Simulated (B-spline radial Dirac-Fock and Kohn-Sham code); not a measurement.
## Core and valence levels of Pa⁴⁴⁺

System: the Pa⁴⁴⁺ ion in the configuration [Kr] 4d10 4f1; nuclear rms radius 5.6995 fm (A = 231).

The computed values come from a B-spline atomic structure program: relaxed Dirac-Fock hole states (ΔSCF) with Breit and QED corrections and a finite nucleus. Correlation energy is missing from these numbers. Energies are counted from the vacuum level.

All terms are in eV, carry their sign (relaxation lowers the binding energy) and add up to the binding energy; ⟨r⟩ is the mean radius of the orbital in the initial state.

```
  subshell  −ε (Koopmans)  relaxation    Breit      QED  binding energy  ⟨r⟩ (bohr)
    K (1s)       115360.3      -74.79  -462.89  -246.27        114576.3       0.014
   L1 (2s)        23229.5      -33.81   -58.20   -40.44         23097.1       0.057
L2 (2p1/2)        22433.4      -39.44   -95.57    -2.96         22295.4       0.047
L3 (2p3/2)        18804.7      -33.72   -52.17    -5.22         18713.6       0.057
   M1 (3s)         7356.0      -10.93   -12.22    -9.67          7323.2       0.149
M2 (3p1/2)         6998.8      -12.13   -20.02    -1.01          6965.6       0.140
M3 (3p3/2)         6143.6      -10.07   -10.51    -1.44          6121.6       0.157
M4 (3d3/2)         5584.5      -12.66    -8.96     0.65          5563.6       0.136
M5 (3d5/2)         5411.4      -11.90    -6.10     0.22          5393.6       0.141
   N1 (4s)         3149.9       -1.99    -3.65    -2.94          3141.3       0.308
N2 (4p1/2)         2987.1       -2.14    -5.84    -0.29          2978.9       0.305
N3 (4p3/2)         2726.3       -1.71    -2.96    -0.44          2721.2       0.332
N4 (4d3/2)         2467.4       -1.94    -2.40     0.18          2463.2       0.322
N5 (4d5/2)         2415.7       -1.77    -1.55     0.05          2412.4       0.330
 N6,7 (4f)         2119.6       -2.17    -0.33     0.15          2117.3       0.304
```

For the deepest level, K (1s), the Breit terms make up -0.404 % of the binding energy, QED -0.215 % and orbital relaxation -0.065 %.

Spin-orbit splittings: 2p 3581.8 eV, 3p 844.0 eV, 3d 169.9 eV, 4p 257.7 eV, 4d 50.81 eV.

Going to the tabulated ground configuration of the next ion removes an electron from N6,7 (4f), computed at 2117.3 eV. NIST lists 2130 ± 110 eV as the ionisation energy of this species (theoretical), +12.73 eV from the computed value, within the stated uncertainty.
